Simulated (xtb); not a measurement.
xtb input (GFN2-xTB):

```bash
xtb mol.xyz --gfn 2 --sp --chrg -1 --uhf 0
```
mol.xyz:
```
3

Zr     0.16914683    -0.11984310     0.24852406
O      0.97253443    -0.02875782    -1.29127889
F     -1.61623875     0.55819851     0.04325205
```

Output:

```
           -------------------------------------------------
          |                Calculation Setup                |
           -------------------------------------------------

           -------------------------------------------------
          |                 G F N 2 - x T B                 |
           -------------------------------------------------

        Reference                      10.1021/acs.jctc.8b01176
      * Hamiltonian:
        H0-scaling (s, p, d)           1.850000    2.230000    2.230000
        zeta-weighting                 0.500000
      * Dispersion:
        s8                             2.700000
        a1                             0.520000
        a2                             5.000000
        s9                             5.000000
      * Repulsion:
        kExp                           1.500000    1.000000
        rExp                           1.000000
      * Coulomb:
        alpha                          2.000000
        third order                    shell-resolved
        anisotropic                    true
        a3                             3.000000
        a5                             4.000000
        cn-shift                       1.200000
        cn-exp                         4.000000
        max-rad                        5.000000

          ...................................................
          :                      SETUP                      :
          :.................................................:
          :  # basis functions                  18          :
          :  # atomic orbitals                  17          :
          :  # shells                            7          :
          :  # electrons                        18          :
          :  max. iterations                   250          :
          :  Hamiltonian                  GFN2-xTB          :
          :  restarted?                      false          :
          :  GBSA solvation                  false          :
          :  PC potential                    false          :
          :  electronic temp.          300.0000000     K    :
          :  accuracy                    1.0000000          :
          :  -> integral cutoff          0.2500000E+02      :
          :  -> integral neglect         0.1000000E-07      :
          :  -> SCF convergence          0.1000000E-05 Eh   :
          :  -> wf. convergence          0.1000000E-03 e    :
          :  Broyden damping             0.4000000          :
          :  net charge                         -1          :
          :  unpaired electrons                  0          :
          ...................................................

 iter      E             dE          RMSdq      gap      omega  full diag
   1    -10.1596945 -0.101597E+02  0.182E+01    0.61       0.0  T
   2    -10.4708882 -0.311194E+00  0.195E+01    0.47       1.0  T
   3    -10.5487790 -0.778908E-01  0.122E+01    0.55       1.0  T
   4    -10.5683325 -0.195535E-01  0.645E+00    0.62       1.0  T
   5    -10.5462815  0.220510E-01  0.801E+00    0.56       1.0  T
   6    -10.5787077 -0.324262E-01  0.813E-01    0.61       1.0  T
   7    -10.5786256  0.820638E-04  0.806E-01    0.60       1.0  T
   8    -10.5788904 -0.264812E-03  0.281E-01    0.60       1.0  T
   9    -10.5789205 -0.300800E-04  0.740E-02    0.59       1.0  T
  10    -10.5789208 -0.313476E-06  0.354E-02    0.59       1.6  T
  11    -10.5789216 -0.777166E-06  0.652E-03    0.59       8.9  T
  12    -10.5789216 -0.214667E-08  0.139E-03    0.59      41.6  T
  13    -10.5789216 -0.118275E-09  0.311E-04    0.59     185.7  T
  14    -10.5789216 -0.529994E-10  0.578E-05    0.59     998.9  T

   *** convergence criteria satisfied after 14 iterations ***

         #    Occupation            Energy/Eh            Energy/eV
      -------------------------------------------------------------
         1        2.0000           -0.5788801             -15.7521
       ...           ...                  ...                  ...
         3        2.0000           -0.2561462              -6.9701
         4        2.0000           -0.2472555              -6.7282
         5        2.0000           -0.2429758              -6.6117
         6        2.0000           -0.1779308              -4.8417
         7        2.0000           -0.1692575              -4.6057
         8        2.0000           -0.1637030              -4.4546
         9        2.0000           -0.0715313              -1.9465 (HOMO)
        10        0.0000           -0.0497299              -1.3532 (LUMO)
        11                         -0.0321811              -0.8757
        12                         -0.0277447              -0.7550
        13                          0.0242539               0.6600
        14                          0.1389967               3.7823
       ...                                ...                  ...
        17                          0.6369710              17.3329
      -------------------------------------------------------------
                  HL-Gap            0.0218014 Eh            0.5932 eV
             Fermi-level           -0.0606306 Eh           -1.6498 eV

 SCC (total)                   0 d,  0 h,  0 min,  0.005 sec
 SCC setup                      ...        0 min,  0.000 sec (  2.650%)
 Dispersion                     ...        0 min,  0.000 sec (  0.979%)
 classical contributions        ...        0 min,  0.000 sec (  0.431%)
 integral evaluation            ...        0 min,  0.001 sec ( 15.403%)
 iterations                     ...        0 min,  0.003 sec ( 61.241%)
 molecular gradient             ...        0 min,  0.001 sec ( 16.906%)
 printout                       ...        0 min,  0.000 sec (  2.019%)

         :::::::::::::::::::::::::::::::::::::::::::::::::::::
         ::                     SUMMARY                     ::
         :::::::::::::::::::::::::::::::::::::::::::::::::::::
         :: total energy             -10.541653948463 Eh    ::
         :: gradient norm              0.031623847534 Eh/a0 ::
         :: HOMO-LUMO gap              0.593247506086 eV    ::
         ::.................................................::
         :: SCC energy               -10.578921608560 Eh    ::
         :: -> isotropic ES            0.197541606000 Eh    ::
         :: -> anisotropic ES          0.011215657716 Eh    ::
         :: -> anisotropic XC         -0.014553719350 Eh    ::
         :: -> dispersion             -0.001279348474 Eh    ::
         :: repulsion energy           0.037267660097 Eh    ::
         :: add. restraining           0.000000000000 Eh    ::
         :: total charge              -1.000000000000 e     ::
         :::::::::::::::::::::::::::::::::::::::::::::::::::::

           -------------------------------------------------
          |                Property Printout                |
           -------------------------------------------------

    * Orbital Energies and Occupations

         #    Occupation            Energy/Eh            Energy/eV
      -------------------------------------------------------------
         1        2.0000           -0.5788801             -15.7521
         2        2.0000           -0.4168068             -11.3419
         3        2.0000           -0.2561462              -6.9701
         4        2.0000           -0.2472555              -6.7282
         5        2.0000           -0.2429758              -6.6117
         6        2.0000           -0.1779308              -4.8417
         7        2.0000           -0.1692575              -4.6057
         8        2.0000           -0.1637030              -4.4546
         9        2.0000           -0.0715313              -1.9465 (HOMO)
        10        0.0000           -0.0497299              -1.3532 (LUMO)
Note: The following floating-point exceptions are signalling: IEEE_DENORMAL
normal termination of xtb
        11                         -0.0321811              -0.8757
        12                         -0.0277447              -0.7550
        13                          0.0242539               0.6600
        14                          0.1389967               3.7823
        15                          0.2246010               6.1117
        16                          0.5468201              14.8797
        17                          0.6369710              17.3329
      -------------------------------------------------------------
                  HL-Gap            0.0218014 Eh            0.5932 eV
             Fermi-level           -0.0606306 Eh           -1.6498 eV

     #   Z          covCN         q      C6AA      α(0)
     1  40 Zr       1.343     0.035   531.905    52.822
     2   8 O        0.702    -0.596    26.097     6.845
     3   9 F        0.641    -0.440    14.066     4.426

 Mol. C6AA /au·bohr⁶  :        969.371334
 Mol. C8AA /au·bohr⁸  :     109772.563474
 Mol. α(0) /au        :         64.092646

Wiberg/Mayer (AO) data.
largest (>0.10) Wiberg bond orders for each atom

 ---------------------------------------------------------------------------
     #   Z sym  total        # sym  WBO       # sym  WBO       # sym  WBO
 ---------------------------------------------------------------------------
     1  40 Zr   3.149 --     2 O    2.207     3 F    0.942
     2   8 O    2.254 --     1 Zr   2.207
     3   9 F    0.989 --     1 Zr   0.942
 ---------------------------------------------------------------------------

Topologies differ in total number of bonds
Writing topology from bond orders to xtbtopo.mol

molecular dipole:
                 x           y           z       tot (Debye)
 q only:        0.260      -0.440       1.434
   full:        0.267      -0.781       2.832       7.499
molecular quadrupole (traceless):
                xx          xy          yy          xz          yz          zz
 q only:       -4.096       2.211       4.337       4.180      -0.181      -0.242
  q+dip:       -4.967       2.131       3.739       4.615      -0.884       1.228
   full:       -4.716       1.123       2.911       6.308      -1.971       1.805

           -------------------------------------------------
          | TOTAL ENERGY              -10.541653948463 Eh   |
          | GRADIENT NORM               0.031623847534 Eh/α |
          | HOMO-LUMO GAP               0.593247506086 eV   |
           -------------------------------------------------

------------------------------------------------------------------------
------------------------------------------------------------------------
 total:
 SCF:
```

This state (charge -1, singlet) is run at the relaxed geometry of the species with charge 0 and multiplicity 2.
